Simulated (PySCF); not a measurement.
## Finite-field polarisability of C⁺ (carbon, charge +1)

[He] 2s2 2p1, 2P determinant. All numbers are calculated (PySCF 2.14, the non-relativistic Hamiltonian (point nucleus), in aug-cc-pVDZ (4s3p2d, 23 functions)). Frozen: 1s2. Energy changes in a uniform field (μhartree):

| axis | F (au) | HF | MP2 | CCSD | CCSD(T) |
| --- | --- | --- | --- | --- | --- |
| x | 0.0056 | -100.736 | -91.350 | -88.892 | -89.053 |
| x | 0.0112 | -402.925 | -365.547 | -355.618 | -356.260 |
| y | 0.0057 | -100.353 | -95.604 | -91.370 | -91.418 |
| y | 0.0114 | -401.456 | -382.495 | -365.580 | -365.773 |

By symmetry the remaining axis equals x.

Derive α along x at CCSD(T) from the two fields.

With ΔE = −αF²/2 − γF⁴/24, α = −(16 ΔE(F) − ΔE(2F))/(6F²) = 5.679 bohr³.

And the mean polarisability at each level?

The components xx, yy, zz at CCSD(T) are 5.679, 5.627, 5.679, the third axis being equal by symmetry to one of the two computed. Means: HF 6.342, MP2 5.845, CCSD 5.654, CCSD(T) 5.662 bohr³.

A double-zeta set is small for polarisabilities.
